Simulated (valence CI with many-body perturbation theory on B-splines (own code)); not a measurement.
**E1 transitions of Ra83+**

Level of theory: configuration interaction combined with many-body perturbation theory (CI+MBPT): three valence electrons over a frozen Dirac-Fock core [He], a basis of 11 s, 11 p, 9 d, 7 f, 5 g, 2 h, 1 i functions for each j, with the one-electron correlation potential Σ1 (screened to all orders), the two-electron term Σ2, the three-electron term Σ3, Breit, model QED; selected single and double excitations, second order for the rest (own B-spline code, finite nucleus).

No measured spectrum was set against this ion. As an estimate, large intervals hold to a few tenths of a per cent, small ones and those within an open d or f shell to about a per cent.

Lines 101 to 150 of 286 in falling wavelength, among levels below 21610 eV, chosen from the strongest by gf and those to the six lowest levels. Wavelengths and rates use the calculated energies. Electric multipoles are in the length gauge, E1 and E2 with the static RPA response of the core. Weak lines are less certain than strong ones. Lines between different terms over intervals too small for the method are left out, as are lines whose strength nearly cancels. The highest levels of a list are the least certain.

Levels are named by their leading jj configuration (3d3/2^4 stands for four electrons in 3d with j = 3/2), which in mixed levels can hold well under half, so a name can repeat and another be missing. Letters in brackets count levels of one name in rising energy.

```tsv
λ vac (Å)	Upper	Lower	A (s⁻¹)	S (a.u.)
3.370	(2s 2p3/2 3p1/2) J=3/2 [b]	(2s^2 3p1/2) J=1/2	7.06e+13	5.34e-03
3.369	(2p1/2 2p3/2 3d5/2) J=3/2 [b]	(2s 2p1/2 3d5/2) J=5/2 [b]	3.78e+13	2.85e-03
3.368	(2p1/2 2p3/2 3d5/2) J=7/2 [b]	(2s 2p1/2 3d5/2) J=7/2	2.67e+13	4.03e-03
3.368	(2s 2p3/2 3d5/2) J=5/2 [b]	(2s^2 3d5/2) J=5/2	6.38e+13	7.22e-03
3.367	(2s 2p3/2 3d5/2) J=3/2 [b]	(2s^2 3d5/2) J=5/2	6.64e+13	5.01e-03
3.366	(2p1/2 2p3/2 3d3/2) J=5/2 [a]	(2s 2p1/2 3d3/2) J=3/2 [a]	2.29e+13	2.59e-03
3.366	(2p1/2 2p3/2 3d3/2) J=3/2 [a]	(2s 2p1/2 3d3/2) J=3/2 [a]	4.11e+13	3.10e-03
3.365	(2p1/2 2p3/2 3p1/2) J=3/2 [a]	(2s 2p1/2 3p1/2) J=1/2 [a]	3.03e+13	2.28e-03
3.363	(2p1/2 2p3/2 3p3/2) J=5/2 [b]	(2s 2p1/2 3p3/2) J=5/2	2.52e+13	2.84e-03
3.363	(2s 2p3/2 3p3/2) J=3/2 [b]	(2s^2 3p3/2) J=3/2	6.95e+13	5.22e-03
3.361	(2p1/2 2p3/2 3d5/2) J=5/2 [a]	(2s 2p1/2 3d5/2) J=5/2 [a]	1.76e+13	1.98e-03
3.361	(2s 2p3/2 3d3/2) J=1/2 [b]	(2s^2 3d3/2) J=3/2	7.44e+13	2.79e-03
3.361	(2s 2p3/2 3s) J=3/2 [b]	(2s^2 3s) J=1/2	6.84e+13	5.12e-03
3.358	(2s 2p3/2 3p3/2) J=1/2 [b]	(2s^2 3p3/2) J=3/2	6.92e+13	2.59e-03
3.357	(2p1/2 2p3/2 3d3/2) J=1/2 [a]	(2s 2p1/2 3d3/2) J=3/2 [a]	5.13e+13	1.92e-03
3.357	(2p1/2 2p3/2 3s) J=3/2 [a]	(2s 2p1/2 3s) J=1/2 [a]	4.26e+13	3.18e-03
3.354	(2s 2p1/2 2p3/2) J=1/2	(2s^2 2p1/2) J=1/2	7.53e+13	2.80e-03
3.353	(2s 2p1/2 2p3/2) J=3/2 [b]	(2s^2 2p1/2) J=1/2	7.11e+13	5.29e-03
3.346	(2p1/2 2p3/2^2) J=3/2	(2s 2p1/2 2p3/2) J=5/2	5.84e+12	4.32e-04
3.345	(2p1/2 2p3/2^2) J=1/2	(2s 2p1/2 2p3/2) J=3/2 [b]	7.61e+13	2.81e-03
3.345	(2p1/2^2 2p3/2) J=3/2	(2s 2p1/2^2) J=1/2	5.33e+13	3.94e-03
3.345	(2p1/2 2p3/2^2) J=1/2	(2s 2p1/2 2p3/2) J=1/2	3.68e+13	1.36e-03
3.338	(2s 2p3/2^2) J=1/2	(2s^2 2p3/2) J=3/2	5.78e+13	2.12e-03
3.337	(2s 2p3/2^2) J=3/2	(2s^2 2p3/2) J=3/2	1.11e+14	8.11e-03
3.326	(2p1/2 2p3/2^2) J=5/2	(2s 2p1/2 2p3/2) J=5/2	5.13e+13	5.59e-03
3.307	(2p1/2 2p3/2^2) J=3/2	(2s 2p1/2 2p3/2) J=3/2 [a]	5.47e+13	3.91e-03
3.288	(2p1/2 2p3/2^2) J=5/2	(2s 2p1/2 2p3/2) J=3/2 [a]	1.15e+12	1.21e-04
3.275	(2p3/2^3) J=3/2	(2s 2p3/2^2) J=5/2	2.96e+13	2.05e-03
3.223	(2p1/2 2p3/2^2) J=1/2	(2s 2p1/2 2p3/2) J=3/2 [a]	9.54e+11	3.15e-05
0.9772	(2s 2p1/2 3s) J=1/2 [a]	(2s 2p1/2 2p3/2) J=1/2	2.75e+13	2.54e-05
0.9747	(2s 2p1/2 3s) J=3/2	(2s 2p1/2 2p3/2) J=1/2	1.54e+13	2.81e-05
0.9714	(2s 2p1/2 3s) J=1/2 [b]	(2s 2p1/2 2p3/2) J=1/2	2.21e+14	2.00e-04
0.9710	(2p1/2 2p3/2 3s) J=5/2	(2p1/2 2p3/2^2) J=5/2	2.75e+14	7.45e-04
0.9702	(2p1/2 2p3/2 3s) J=3/2 [b]	(2p1/2 2p3/2^2) J=5/2	4.14e+14	7.46e-04
0.9673	(2s 2p1/2 3s) J=3/2	(2s 2p1/2 2p3/2) J=5/2	4.46e+14	7.96e-04
0.9670	(2s 2p3/2 3s) J=5/2	(2s 2p3/2^2) J=5/2	2.80e+14	7.51e-04
0.9665	(2s 2p1/2 3s) J=1/2 [a]	(2s 2p1/2 2p3/2) J=3/2 [a]	5.14e+14	4.58e-04
0.9654	(2s^2 3s) J=1/2	(2s^2 2p3/2) J=3/2	5.82e+14	5.17e-04
0.9643	(2s 2p3/2 3s) J=3/2 [a]	(2s 2p3/2^2) J=5/2	4.36e+14	7.73e-04
0.9641	(2s 2p1/2 3s) J=3/2	(2s 2p1/2 2p3/2) J=3/2 [a]	3.62e+13	6.41e-05
0.9609	(2s 2p1/2 3s) J=1/2 [b]	(2s 2p1/2 2p3/2) J=3/2 [a]	6.09e+12	5.33e-06
0.8962	(2s 2p1/2 3d3/2) J=3/2 [a]	(2s 2p1/2 2p3/2) J=1/2	1.68e+13	2.39e-05
0.8933	(2p1/2^2 3d3/2) J=3/2	(2p1/2^2 2p3/2) J=3/2	5.44e+14	7.65e-04
0.8928	(2p1/2 2p3/2 3d3/2) J=5/2 [a]	(2p1/2 2p3/2^2) J=5/2	2.94e+14	6.20e-04
0.8926	(2s 2p1/2 3d3/2) J=3/2 [b]	(2s 2p1/2 2p3/2) J=1/2	7.52e+13	1.06e-04
0.8923	(2s 2p1/2 3d3/2) J=1/2	(2s 2p1/2 2p3/2) J=1/2	2.89e+14	2.03e-04
0.8901	(2p1/2 2p3/2 3d3/2) J=3/2 [b]	(2p1/2 2p3/2^2) J=5/2	4.60e+14	6.41e-04
0.8899	(2s 2p1/2 3d3/2) J=3/2 [a]	(2s 2p1/2 2p3/2) J=5/2	1.28e+13	1.79e-05
0.8877	(2s 2p1/2 3d3/2) J=5/2	(2s 2p1/2 2p3/2) J=5/2	5.05e+14	1.05e-03
0.8872	(2s 2p1/2 3d3/2) J=3/2 [a]	(2s 2p1/2 2p3/2) J=3/2 [a]	2.73e+14	3.76e-04
```

Cost: the run behind this needed 1.8 min of wall time on one thread of AMD EPYC 9R14 (Zen 4). The host was shared with other jobs, which can slow a run.
